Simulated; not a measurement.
`C=[C]([SiH3])[InH2]` + CH₃SH → `CS[SiH3]` + `C=[CH][InH2]`  (ligand exchange at the Si–C bond)

Calculated with an electronic-structure code (gas phase, PBE0-D4/def2-TZVP geometries, no zero-point term in ΔE). CCSD(T)/CBS is the MP2 limit (def2-TZVPP, def2-QZVPP) plus CCSD(T) − MP2 in def2-TZVPP, frozen cores. This one scheme is used for every species. DFT in def2-TZVPP. HSE06 is defined as in plane-wave codes. def2 core potentials past Kr. For In outer-core shells are correlated without core-valence functions, which leaves a few kJ/mol of doubt a bond.

`C=[C]([SiH3])[InH2]`:

Z-matrix (Å, degrees):
```
Si
C 1 1.855
H 1 1.490 2 110.3
H 1 1.490 2 110.3 3 -118.1
H 1 1.491 2 111.2 3 120.9
In 2 2.153 1 122.5 3 59.1
C 2 1.338 1 120.7 3 -120.9
H 6 1.728 2 114.4 1 -179.8
H 6 1.722 2 122.1 1 0.3
H 7 1.090 2 123.0 1 180.0
H 7 1.092 2 122.3 1 -0.0
```

CH₃SH:

Z-matrix (Å, degrees):
```
C
S 1 1.806
H 1 1.089 2 111.5
H 1 1.089 2 111.5 3 -123.8
H 1 1.090 2 106.2 3 118.1
H 2 1.342 1 97.1 3 61.9
```

`CS[SiH3]`:

Z-matrix (Å, degrees):
```
C
S 1 1.816
H 1 1.090 2 106.8
H 1 1.090 2 111.1 3 118.6
H 1 1.090 2 111.1 3 -118.6
Si 2 2.124 1 99.1 3 -180.0
H 6 1.483 2 106.4 1 179.9
H 6 1.488 2 111.1 1 60.0
H 6 1.488 2 111.1 1 -60.2
```

`C=[CH][InH2]`:

```xyz
8

C     0.504   -0.445   -1.304
C    -0.171   -0.709   -0.186
In   -0.400    0.768    1.338
H     0.964    0.523   -1.488
H     0.634   -1.182   -2.096
H    -0.601   -1.704   -0.079
H    -1.267    0.451    2.794
H     0.338    2.298    1.022
```

```tsv
level	ΔE (kcal/mol)
r2SCAN-D4	-12.0
HSE06-D4	-11.8
```

(1) What does CCSD(T)/CBS give? (An estimate is asked.)

(2) What do rigid-rotor, harmonic-oscillator terms from PBE0-D4/def2-TZVP frequencies (298.15 K, 1 bar) make of the CCSD(T)/CBS value? (An estimate is asked.)

Largest T1 diagnostic among the species: 0.014.

Answers

(1) Computed: -11.0 kcal/mol. The listed levels differ from it by -1.0, -0.8 kcal/mol.

(2) Computed: ΔZPE = +1.5 kcal/mol, ΔH = -9.7 kcal/mol, ΔS = 4 J/(mol·K), ΔG = -10.0 kcal/mol.

In def2-TZVPP, CCSD(T) changes the Hartree–Fock value by +1.6 kcal/mol (the triples alone add +0.2 kcal/mol) and MP2 changes it by +1.4 kcal/mol. At CCSD(T), def2-SVP lies +1.5 kcal/mol from the extrapolated value and def2-TZVPP +0.4 kcal/mol. Leaving LDA and LC-ωPBE aside and taking each functional with its dispersion term where it has one, the values, not all of them listed here, spread over 1.0 kcal/mol, from r2SCAN0-D4 to BLYP-D4. LDA lies +0.9 kcal/mol from PBE without D4.

CCSD(T)/CBS has its own doubt, a few kJ/mol and more with outer-core shells, so smaller differences from it don't rank the levels.

Wall-clock times of runs on species here (6 to 11 atoms): BLYP-D4/def2-TZVPP single point (4 runs), 0.3 to 2 s each; PBE0-D4/def2-TZVPP single point (4 runs), 0.35 to 2.5 s each; r2SCAN0-D4/def2-TZVPP single point (4 runs), 0.6 to 4.3 s each; PBE0-D4/def2-TZVP relaxation (4 runs), 2.7 to 34 s each; CCSD(T)/def2-QZVPP single point, 14 s; PBE0-D4/def2-TZVP vibrational analysis (4 runs), 7.5 s to 2.3 min each. They ran on 4 threads of Arm Neoverse V2 or Intel Xeon 6975P-C. The hosts were shared, so the times are rough. The program was a development build.
